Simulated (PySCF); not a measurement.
Job file and geometry (Å, from GFN2-xTB) of a spin–spin coupling run on `C=[C](OC=O)[GeH]([F])[F]`, C3H4F2GeO2, PySCF 2.14.0, density-fitted response routines, B3LYP/pcJ-1 Ge:pcSseg-1 indirect spin-spin coupling, non-relativistic, gas phase; density fitting, a coarse starting grid and PySCF grid level 2 are the driver's defaults:

```
$ OMP_NUM_THREADS=1 python probes_run.py task.json out

{"job": {"kind": "j", "xc": "B3LYP", "basis": "pcJ-1"}, "charge": 0, "multiplicity": 1}
C     -0.393529     1.915502    -0.129610
C     -0.323487     0.605552     0.048519
O     -1.294466    -0.019737     0.813426
C     -1.275347    -1.326625     0.879572
O     -0.513583    -2.052203     0.294895
Ge     1.160562    -0.517535    -0.668286
F      2.164995     0.736483    -1.383515
F      2.162508    -0.966149     0.676296
H     -1.188533     2.506096     0.296670
H      0.361371     2.414749    -0.710861
H     -2.071301    -1.691259     1.543648
H      1.212008    -1.605559    -1.686781
```

Question: What does the program print?

Answer: 
```
coarse grid: 53808 points
cycle   1  E = -2543.4441649327  dE =  5.545e-01  |g| = 1.559e+00  |ddm| = 3.279e+00
cycle   2  E = -2542.6306091435  dE =  8.136e-01  |g| = 2.711e+00  |ddm| = 2.471e+00
cycle   3  E = -2543.7280036431  dE = -1.097e+00  |g| = 4.333e-01  |ddm| = 1.828e+00
cycle   4  E = -2543.7543411537  dE = -2.634e-02  |g| = 1.967e-01  |ddm| = 3.681e-01
cycle   5  E = -2543.7604261567  dE = -6.085e-03  |g| = 6.455e-02  |ddm| = 1.316e-01
cycle   6  E = -2543.7610046675  dE = -5.785e-04  |g| = 1.187e-02  |ddm| = 3.835e-02
cycle   7  E = -2543.7610252570  dE = -2.059e-05  |g| = 4.855e-03  |ddm| = 8.284e-03
cycle   8  E = -2543.7610289738  dE = -3.717e-06  |g| = 1.000e-03  |ddm| = 3.186e-03
final grid: 113776 points
cycle   9  E = -2543.7609910642  dE =  3.947e-07  |g| = 1.854e-03  |ddm| = 2.328e-03
cycle  10  E = -2543.7609889603  dE =  2.104e-06  |g| = 3.708e-03  |ddm| = 3.657e-03
cycle  11  E = -2543.7609917791  dE = -2.819e-06  |g| = 3.055e-04  |ddm| = 2.368e-03
cycle  12  E = -2543.7609917947  dE = -1.562e-08  |g| = 6.423e-05  |ddm| = 1.938e-04
cycle  13  E = -2543.7609917955  dE = -7.676e-10  |g| = 1.708e-05  |ddm| = 5.063e-05
converged SCF energy = -2543.7609917955

Indirect spin-spin couplings (Hz)
  i      j    bonds     total        FC       PSO       DSO        SD
  0 C    1 C    1     84.804    93.780    -9.287     0.311         -
  0 C    2 O    2    -10.036   -10.860     0.836    -0.012         -
  0 C    3 C    3      5.693     5.176     0.609    -0.092         -
  0 C    4 O    4     -0.226    -0.346     0.073     0.048         -
  0 C    6 F    3      0.703     1.261    -0.892     0.176     0.159
  0 C    7 F    3      2.416     3.207    -0.086    -0.316    -0.389
  0 C    8 H    1    165.597   164.691     0.144     0.761         -
  0 C    9 H    1    179.649   178.804     0.008     0.837         -
  0 C   10 H    4     -0.575    -0.650     0.447    -0.372         -
  0 C   11 H    3      1.930     2.416     0.250    -0.736         -
  1 C    2 O    1     27.397    24.796     2.807    -0.206         -
  1 C    3 C    2     -1.716    -1.534    -0.226     0.044         -
  1 C    4 O    3     -2.909    -3.344     0.470    -0.035         -
  1 C    6 F    2     10.037    13.055    -2.460    -0.002    -0.557
  1 C    7 F    2      7.175     7.428    -1.339    -0.169     1.255
  1 C    8 H    2     -7.464    -5.929    -1.362    -0.172         -
  1 C    9 H    2      9.299    10.790    -1.496     0.005         -
  1 C   10 H    3      5.267     5.314     0.425    -0.472         -
  1 C   11 H    2     32.138    33.137     0.016    -1.015         -
  2 O    3 C    1     34.986    27.127     8.041    -0.182         -
  2 O    6 F    3      0.027     1.469    -0.172     0.253    -1.523
  2 O    7 F    3      0.201     0.044    -0.105     0.070     0.191
  2 O    8 H    3     -4.742    -4.967     0.348    -0.124         -
  2 O    9 H    3    -13.213   -13.363    -0.065     0.214         -
  2 O   10 H    2    -41.862   -42.704     0.785     0.057         -
  2 O   11 H    3     -0.293    -0.599     0.008     0.299         -
  3 C    4 O    1     30.570    16.923    13.781    -0.134         -
  3 C    6 F    4     -0.672    -0.100     0.138    -0.603    -0.107
  3 C    7 F    4     -0.152    -0.357     0.287    -0.043    -0.039
  3 C    8 H    4     -0.740    -0.845     0.392    -0.286         -
  3 C    9 H    4      0.342     0.336     0.397    -0.392         -
  3 C   10 H    1    237.999   237.503    -0.884     1.380         -
  3 C   11 H    4      1.222     1.402     0.157    -0.337         -
  4 O    6 F    5     -5.720    -4.275    -1.143     0.421    -0.722
  4 O    7 F    5     -0.988    -0.617     0.615    -0.119    -0.867
  4 O    8 H    5     -0.290    -0.424    -0.048     0.182         -
  4 O   10 H    2    -12.081   -13.465     1.075     0.309         -
  4 O   11 H    5    -11.316   -11.432     0.368    -0.252         -
  6 F    7 F    2     -0.525   -27.595   -21.453    -1.096    49.619
  6 F    8 H    4     -0.206    -0.182     0.907    -0.887    -0.044
  6 F    9 H    4      2.530     1.402    -1.250     2.363     0.015
  6 F   10 H    5      1.531     2.523     0.952    -1.966     0.022
  6 F   11 H    2     71.551    76.680    -2.123    -2.039    -0.967
  7 F    8 H    4      0.307     0.524     0.762    -1.288     0.309
  7 F    9 H    4     -2.360    -1.306     0.398    -1.160    -0.292
  7 F   10 H    5      0.874     0.734     0.985    -0.877     0.031
  7 F   11 H    2     45.142    50.128    -0.978    -2.894    -1.115
  8 H    9 H    2     -2.581    -3.136     3.666    -3.111         -
  8 H   10 H    5      1.348     1.348     0.872    -0.871         -
  8 H   11 H    4      1.528     2.667     1.175    -2.314         -
  9 H   10 H    5      1.951     2.069     1.435    -1.553         -
  9 H   11 H    4     -1.257     0.493     0.718    -2.468         -
 10 H   11 H    5      0.707     1.062     1.223    -1.577         -
```

Size and cost of the density-fitted run: 270 basis functions, 2.2 min wall time on 1 thread of an Arm Neoverse N1, shared host; peak memory 1.1 GiB.
